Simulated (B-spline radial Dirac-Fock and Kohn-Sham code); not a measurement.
Characteristic X-ray lines: Db⁶³⁺

System: the Db⁶³⁺ ion, 1s2 2s2 2p6 3s2 3p6 3d10 4s2 4p6 4d6 (predicted ground configuration).

Input of the calculation (task.json; shells as n, l, electrons):

```json
{"items": [{
  "Z": 105,
  "q": 63,
  "cfg": [[1, 0, 2], [2, 0, 2], [2, 1, 6], [3, 0, 2], [3, 1, 6], [3, 2, 10], [4, 0, 2], [4, 1, 6], [4, 2, 6]],
  "A": 268,
  "rrms": 5.9599,
  "do": ["binding"]
}]}
```

Run with: `python xray_run.py task.json out`

Level of theory: ΔSCF Dirac-Fock with Breit, self-energy and vacuum polarisation, finite nucleus, configuration average; a radial B-spline solver. A line energy is the difference of two single-hole energies; the list is a selection of electric-dipole transitions between resolved j subshells. The model has no electron correlation.

```
 line  energy (eV)  wavelength (Å)
 Kβ2'     159734.1        0.077619
Kβ2''     159123.2        0.077917
  Kβ1     154696.3        0.080147
  Kβ3     152853.0        0.081113
  Kα1     137351.1        0.090268
  Kα2     129868.4        0.095469
  Lγ3      30879.6         0.40151
  Lγ2      30268.6         0.40961
  Lγ5      29039.1         0.42696
  Lβ3      25841.7         0.47978
  Lβ1      25503.9         0.48614
  Lβ4      23998.4         0.51663
   Lη      22529.0         0.55033
  Lβ6      21556.5         0.57516
  Lα1      18359.5         0.67531
  Lα2      18021.2         0.68799
   Lℓ      15046.4         0.82401
  Mζ1       4023.6          3.0815
  Mζ2       3750.9          3.3055
```
